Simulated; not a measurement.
Cf+, configuration [Rn] 5f10 7s1. All-electron calculation, Dirac Kohn-Sham, BLYP, spin-unpolarised, spherical densities, finite nucleus; open shells fill j = l - 1/2 first; Fermi nuclear charge, rms radius 5.84 fm (estimated from 0.836 A^(1/3) + 0.57 fm). Program: a radial shooting solver on a logarithmic mesh with Libxc functionals.

Radial electron density D(r) = 4 pi r^2 rho(r):

```
   r/bohr * D(r) (the largest magnitude, 193, reaches the edge; | marks zero)
 0.002955 |                            *
  0.00344 |                                *
 0.004037 |                                   *
 0.004737 |                                       *
 0.005559 |                                          *
 0.006524 |                                           *
 0.007656 |                                            *
 0.008984 |                                            *
  0.01054 |                                          *
  0.01227 |                                        *
   0.0144 |                                       *
   0.0169 |                                      *
  0.01984 |                                        *
  0.02328 |                                           *
  0.02732 |                                                *
  0.03206 |                                                    *
  0.03762 |                                                      *
  0.04379 |                                                     *
  0.05139 |                                                 *
  0.06031 |                                             *
  0.07077 |                                            *
  0.08305 |                                               *
  0.09746 |                                                    *
   0.1144 |                                                     *
   0.1342 |                                               *
   0.1563 |                                       *
   0.1834 |                                  *
   0.2152 |                                    *
   0.2525 |                                       *
   0.2963 |                                     *
   0.3477 |                             *
   0.4081 |                   *
   0.4789 |              *
   0.5575 |             *
   0.6542 |            *
   0.7678 |          *
    0.901 |        *
    1.057 |     *
    1.241 |    *
    1.456 |   *
    1.709 | *
    1.989 |*
    2.334 |*
    2.739 *
    3.215 *
    3.772 *
    4.427 *
    5.195 *
    6.097 *
    7.097 *
    8.329 *
    9.774 *
```

D(r) has 4 maxima, at r = 0.00778, 0.0382, 0.108, 0.263 bohr, and minima at 0.0165, 0.0675, 0.189 bohr, inside which lie 2.11, 10.81, 30.25 electrons.

Cost: the run behind this took 0.17 s (wall time) on one thread (processor not recorded).
